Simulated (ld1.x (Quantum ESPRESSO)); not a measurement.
**Tb RRKJ: all-electron and pseudo phase curves**

ld1.x (Quantum ESPRESSO) 7.5 input, shortened:

```
&input
   title='Tb', zed=65., rel=2, dft='PBESOL', iswitch=3,
   config='[Xe] 4f8 5d1 6s1 6p0', rel_dist='average'
 /
 &inputp
   pseudotype=2, tm=.false., rho0=0.005, lloc=-1, rcloc=1.90,
   nlcc=.true., new_core_ps=.true., rcore=0.85
 /
3
5S  1  0   2.00   0.00  1.65  1.65  0.0
5P  2  1   6.00   0.00  1.90  1.90  0.0
5D  3  2   1.00   0.00  2.60  2.60  0.0
 &test
   configts(1)='5s2 5p6 5d1 6s1 6p0'
 /
```

Open shells are filled in proportion to 2j + 1 (rel_dist='average').

Occupied shells without a wave of their own: 6s. They enter only through the test configuration that unscreens the potential, and ld1.x also counts them in the model core charge.

The phase is arctan(r·u′/u) with u = r·R(r), unwrapped; energies in Ry, scanned from -6 to 5 Ry. A pole is an energy at which the radial function vanishes at the test radius. The pseudo phase is shifted by a multiple of π to meet the all-electron one at the reference energy, and phase errors are pseudo minus all-electron; the curves can meet again beyond the range given. Levels narrower than the energy grid can be missing from the lists of poles.

| channel | radius (bohr) | reference energy (Ry) | poles, all-electron | poles, pseudo | unbroken range about the reference energy with phases within 0.05 rad | phase error 1 Ry above the reference energy (rad) |
| --- | --- | --- | --- | --- | --- | --- |
| s | 2.84 | -4.24 | -4.18, 2.21 | -4.18, 2.35 | below -0.6 | +0.000 |
| p1/2 | 2.84 | -2.76 | -2.63, 3.33 | -2.63, 3.35 | the whole range | +0.000 |
| p3/2 | 2.84 | -2.42 | -2.23, 3.76 | -2.23, 3.69 | the whole range | -0.000 |
| d3/2 | 2.84 | -0.63 | 0.13 | 0.13 | the whole range | +0.000 |
| d5/2 | 2.84 | -0.61 | 0.19 | 0.19 | the whole range | +0.000 |

ld1.x takes every shell without a wave as core, so the model core holds the 6s electrons as well and exchange and correlation see them twice. This cancels in the reference configuration, but the file is broken for other ones, and its errors say nothing about a proper core correction.

Phases in the p1/2 channel:

| E (Ry) | all-electron | pseudo |
| --- | --- | --- |
| -6.00 | 1.408 | 1.408 |
| -5.74 | 1.402 | 1.403 |
| -5.48 | 1.397 | 1.397 |
| -5.22 | 1.390 | 1.390 |
| -4.96 | 1.383 | 1.383 |
| -4.70 | 1.375 | 1.375 |
| -4.44 | 1.364 | 1.364 |
| -4.18 | 1.352 | 1.352 |
| -3.92 | 1.335 | 1.335 |
| -3.66 | 1.311 | 1.311 |
| -3.40 | 1.269 | 1.269 |
| -3.14 | 1.163 | 1.163 |
| -2.88 | -0.027 | -0.027 |
| -2.62 | -1.585 | -1.585 |
| -2.36 | -1.708 | -1.708 |
| -2.10 | -1.760 | -1.760 |
| -1.84 | -1.798 | -1.798 |
| -1.58 | -1.833 | -1.833 |
| -1.32 | -1.872 | -1.871 |
| -1.06 | -1.918 | -1.917 |
| -0.80 | -1.978 | -1.977 |
| -0.54 | -2.064 | -2.061 |
| -0.28 | -2.195 | -2.191 |
| -0.02 | -2.419 | -2.411 |
| 0.24 | -2.822 | -2.807 |
| 0.50 | -3.417 | -3.396 |
| 0.76 | -3.915 | -3.901 |
| 1.02 | -4.201 | -4.192 |
| 1.28 | -4.363 | -4.357 |
| 1.54 | -4.463 | -4.459 |
| 1.80 | -4.530 | -4.527 |
| 2.06 | -4.580 | -4.577 |
| 2.32 | -4.617 | -4.615 |
| 2.58 | -4.648 | -4.646 |
| 2.84 | -4.673 | -4.671 |
| 3.10 | -4.695 | -4.694 |
| 3.36 | -4.715 | -4.713 |
| 3.62 | -4.733 | -4.732 |
| 3.88 | -4.750 | -4.749 |
| 4.14 | -4.767 | -4.766 |
| 4.40 | -4.785 | -4.784 |
| 4.66 | -4.803 | -4.803 |
| 4.92 | -4.822 | -4.823 |

Time and hardware: the calculation behind this needed 3.4 s of wall time on one thread (processor not recorded).
